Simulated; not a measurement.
A set of 12 reactions (silylene loss), with CCSD(T)/CBS values in kJ/mol:

| reaction | ΔE |
| --- | --- |
| `F[CH2][Al]([SiH3])[SiH3]` → `F[CH2][AlH][SiH3]` + `[SiH2]` | 245.9 |
| `C[CH2][AlH][O][SiH3]` → `C[CH2][AlH][OH]` + `[SiH2]` | 345.9 |
| `CC(F)S[SiH3]` → `CC(F)S` + `[SiH2]` | 286.7 |
| `[SiH3]P[SiH3]` → `[SiH3]P` + `[SiH2]` | 264.7 |
| `[CH3][GeH]([SiH3])[Cl]` → `[CH3][GeH2][Cl]` + `[SiH2]` | 253.5 |
| `[SiH3][SiH2][SiH2][SiH3]` → `[SiH3][SiH2][SiH3]` + `[SiH2]` | 245.2 |
| `OC1(F)NB1[SiH3]` → `OC1(F)BN1` + `[SiH2]` | 235.4 |
| `C[Si](O)(F)[SiH3]` → `C[SiH](O)F` + `[SiH2]` | 224.6 |
| `NC#C[SiH2][SiH3]` → `NC#C[SiH3]` + `[SiH2]` | 238.1 |
| `[SiH3][GeH2][SiH2][GeH2][GeH3]` → `[GeH3][SiH2][GeH2][GeH3]` + `[SiH2]` | 262.8 |
| `B[Si](F)(Cl)O[SiH3]` → `B[Si](O)(F)Cl` + `[SiH2]` | 339.2 |
| `[SiH3]NCBCl` → `NCBCl` + `[SiH2]` | 272.2 |

Isolated molecules relaxed with PBE0-D4/def2-TZVP; ΔE leaves out vibrations. CCSD(T)/CBS is the MP2 limit (def2-TZVPP, def2-QZVPP) plus CCSD(T) − MP2 in def2-TZVPP, frozen cores. This one scheme is used for every species. Functionals use def2-TZVPP. B3LYP here is the variant with VWN-RPA as its local correlation; programs differ in this. For Ge outer-core shells are correlated without core-valence functions, which leaves a few kJ/mol of doubt a bond. Scalar relativity is left out up to krypton. Each species was taken in one conformer, which may not be the lowest.

(1) Give the mean, mean absolute and largest difference (level minus CCSD(T)/CBS, kJ/mol) for: PBE-D4, r2SCAN-D4, PBE0-D4, B3LYP-D4, ωB97M-V, PBE, r2SCAN, MP2/def2-TZVPP, SCS-MP2/def2-TZVPP, HF/def2-QZVPP, MP2/def2-QZVPP, SCS-MP2/def2-QZVPP, HF/CBS(def2), MP2/CBS(def2). (Estimate.)

The largest T1 diagnostic in the set is 0.014, for `[SiH2]` (customary mark 0.02).

CCSD(T)/CBS is a level of theory with its own doubt, and the functionals carry their triple-zeta basis error, so these figures describe this set and don't rank the functionals.

Answers

(1) Computed: 
```csv
level,mean,mean absolute,largest
PBE-D4,7.0,11.6,17.8
r2SCAN-D4,21.4,21.4,25.0
PBE0-D4,14.5,14.5,21.3
B3LYP-D4,-3.4,3.4,-6.2
ωB97M-V,-7.3,7.3,-10.3
PBE,-1.9,8.5,-20.9
r2SCAN,18.9,18.9,22.8
MP2/def2-TZVPP,11.1,11.1,15.6
SCS-MP2/def2-TZVPP,-1.2,4.5,7.6
HF/def2-QZVPP,-21.1,22.8,-35.4
MP2/def2-QZVPP,15.3,15.3,19.5
SCS-MP2/def2-QZVPP,3.1,4.3,12.0
HF/CBS(def2),-21.1,22.8,-35.5
MP2/CBS(def2),18.1,18.1,23.2
```

Wall times of runs on species here (3 to 17 atoms): PBE-D4/def2-TZVPP single point (25 runs), 0.3 to 7 s each on 2 to 4 threads, plus one NVIDIA H100 GPU for 2 of the runs; B3LYP-D4/def2-TZVPP single point (25 runs), 0.3 to 10 s each on 2 to 4 threads, plus one NVIDIA H100 GPU for 2 of the runs; MP2/def2-QZVPP single point (23 runs), 5.5 to 46 s each on 2 to 4 threads, plus one NVIDIA H100 GPU for 2 of the runs; PBE0-D4/def2-TZVP vibrational analysis (20 runs), 0.9 s to 5.2 min each on 2 to 4 threads, plus one NVIDIA H100 GPU for one of the runs. They ran on various AMD EPYC, Arm Neoverse and Intel Xeon processors (where recorded). Some hosts and some GPUs were shared, so the times are rough. The program was a development build.
